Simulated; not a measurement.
Reactions of `B[O][AlH][BH2]`.

Isolated molecules relaxed with PBE0-D4/def2-TZVP; ΔE leaves out vibrations. CBS: MP2 limit from def2 TZ/QZ plus the TZ coupled-cluster correction, frozen cores. This one scheme is used for every species. Functionals use def2-TZVPP. def2 core potentials past Kr. For Ge, Sb, Se outer-core shells are correlated without core-valence functions, which leaves a few kJ/mol of doubt a bond. Scalar relativity is left out up to krypton. One conformer a species, not always the lowest.

```
                                                                           reaction  B2PLYP (kJ/mol)  PBE0-D4 (kJ/mol)  CCSD(T)/CBS(def2) (kJ/mol)
                  `B[O][AlH][BH2]` + `[SiH3]OCCS` → `BOCCS` + `[BH2][AlH][O][SiH3]`              -27               -27                         -29
                      `B[O][AlH][BH2]` + `[CH3][SbH2]` → `[BH2][AlH][SbH2]` + `BOC`              138               117                         136
  `B[O][AlH][BH2]` + `[F][GeH2][O][SiH3]` → `B[O][GeH2][F]` + `[BH2][AlH][O][SiH3]`               -5                -4                          -5
`B[O][AlH][BH2]` + `NC(F)([SiH3])[SiH3]` → `B[O][AlH][NH2]` + `BC(F)([SiH3])[SiH3]`             -208              -200                        -208
            `B[O][AlH][BH2]` + `Cl[SiH2][SeH]` → `B[Se][SiH2]Cl` + `[BH2][AlH][OH]`               57                48                          47
           `B[O][AlH][BH2]` + `O[SiH2]N[SiH3]` → `B[O][AlH][OH]` + `B[SiH2]N[SiH3]`              -42               -41                         -40
               `B[O][AlH][BH2]` + `OC([SiH3])Cl` → `BC([SiH3])Cl` + `B[O][AlH][OH]`             -276              -264                        -277
                           `B[O][AlH][BH2]` + `CNCN` → `BN(C)CN` + `[BH2][AlH][OH]`              -11               -17                         -17
    `B[O][AlH][BH2]` + `[OH][Al]([OH])[F]` → `B[O][Al]([OH])[F]` + `[BH2][AlH][OH]`                4                 4                           3
                    `B[O][AlH][BH2]` + `N#C[SiH3]` → `BC#N` + `[BH2][AlH][O][SiH3]`               25                28                          24
```

Largest T1 diagnostic: 0.014, for `BC#N`.

Wall times of runs on species here (5 to 14 atoms): PBE0-D4/def2-TZVPP single point (26 runs), 0.65 to 7.5 s each; PBE0-D4/def2-TZVP relaxation (26 runs), 4.7 to 87 s each; CCSD(T)/def2-TZVPP single point (26 runs), 2 s to 8.4 min each; PBE0-D4/def2-TZVP vibrational analysis (21 runs), 11 s to 4.7 min each. They ran on 2 to 4 threads of various AMD EPYC, Arm Neoverse and Intel Xeon processors (where recorded). Some hosts were shared, so the times are rough. The program was a development build.
